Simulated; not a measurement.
The gradient vanishes at this geometry of SrF2.

```xyz
3

Sr     0.0000     0.0000    -0.6479
F      1.8959     0.0000     0.3240
F     -1.8959     0.0000     0.3240
```
Charge 0, spin multiplicity 1.

Task: Is this stationary point a minimum or a saddle point for PBE/def2-TZVP with def2 ECPs, restricted as run? Give the evidence from the Hessian.

Result: Minimum. Harmonic wavenumbers (cm⁻¹): 92, 469, 469.
